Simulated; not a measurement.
**Ligand exchange: C2H7FSi + C3H9BO → C2H8OSi + C3H8BF**

Species: C2H7FSi `CC[SiH2]F`, singlet; C3H9BO `CCB(C)O`, singlet; C2H8OSi `CC[SiH2]O`, singlet; C3H8BF `CCB(C)F`, singlet. The partners trade F for OH: Si–F and B–OH bonds give way to Si–OH and B–F.

Shapes, held fixed at every level: PBE0-D4/def2-TZVP. Flexible molecules stand in one conformer, not always the lowest. Programs: an electronic-structure code. The zero-point and thermal change to 298 K, harmonic and unscaled (PBE0-D4/def2-TZVP), is -3.2 kJ/mol.

Question: Estimate ΔH(298 K) of this reaction.

Answer: The highest level, CCSD(T)/CBS estimate, gives ΔH(298 K) = +34.1 kJ/mol; the levels span +27.9 to +36.2. The column of differences is taken from that level and isn't an error. No measured value is set beside it here. The CBS estimate extrapolates MP2 from def2-TZVPP and def2-QZVPP and adds CCSD(T) − MP2 in the triple-zeta set, cores frozen.

```tsv
level	kind	ΔH(298 K) (kJ/mol)	less CCSD(T)/CBS estimate
HF/def2-SVP	Hartree–Fock	+27.9	-6.2
SPW92/def2-TZVPP	LDA	+34.3	+0.2
wB97M-V/def2-TZVPP	range-separated hybrid	+31.4	-2.7
MP2/def2-TZVPP	perturbation theory	+33.6	-0.5
CCSD(T)/def2-SVP	coupled cluster or CI	+36.2	+2.1
CCSD(T)/def2-TZVPP	coupled cluster or CI	+32.7	-1.4
CCSD/def2-TZVPP	coupled cluster or CI	+31.9	-2.2
CCSD(T)/CBS estimate	coupled cluster or CI	+34.1	0.0
```

Run times: 20 of the runs behind this (inputs of 11 to 14 atoms) took 1 s to 4.1 min of wall time each (median 7.8 s), on 2 to 4 threads of various AMD EPYC, Arm Neoverse and Intel Xeon processors (where recorded), plus one NVIDIA H100 GPU for 2 of the runs. Some hosts and some GPUs were shared with other jobs. The program was a development build.
